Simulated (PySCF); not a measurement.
Screening by computed properties: pick the candidate that meets the target.

Each SMILES stands for a single optimised conformer of the isolated species, non-relativistic unless stated. Electronic properties by PySCF.

The conformers computed, where there is a choice (atom-mapped SMILES and torsion angles):
- `[CH3:1]/[C:2](=[CH:3]\[CH2:4][F:5])[O:6][SiH2:7][CH2:8][F:9]`: C2–C3–C4–F5 -57°, C1–C2–O6–Si7 8°, C2–O6–Si7–C8 180°, O6–Si7–C8–F9 180°
- `[CH3:1][SiH2:2][CH2:3][SiH2:4]/[CH:5]=[CH:6]\[CH2:7][C:8]#[N:9]`: C1–Si2–C3–Si4 174°, Si2–C3–Si4–C5 180°, C3–Si4–C5–C6 -72°, C5–C6–C7–C8 95°

(1) Wanted: dipole moment between 2.3 D and 3 D (PBE0/pcSseg-1) and HOMO energy below -7.3 eV (PBE0/pcSseg-1), at GFN2-xTB geometries. Which candidate meets both?
A. `C[SiH2]C[SiH2]/C=C\CC#N`
B. `Fc1cccnc1F`
C. `C/C(=C\CF)O[SiH2]CF`
D. `Fc1ccnc(F)c1`

Answers

(1) A. Computed values:
```csv
species,dipole moment,HOMO energy
C/C(=C\CF)O[SiH2]CF,1.62 D,-6.89 eV
Fc1ccnc(F)c1,2.04 D,-8.09 eV
C[SiH2]C[SiH2]/C=C\CC#N,2.60 D,-7.98 eV
Fc1cccnc1F,3.50 D,-7.78 eV
```

Run times: 4 timed runs behind this (PBE0/pcSseg-1 NMR shielding; inputs of 11 to 22 atoms) took 16 to 39 s of wall time each, on one thread of AMD EPYC 9B45 or Arm Neoverse V2 (where recorded). Some hosts were shared, so the times are rough.
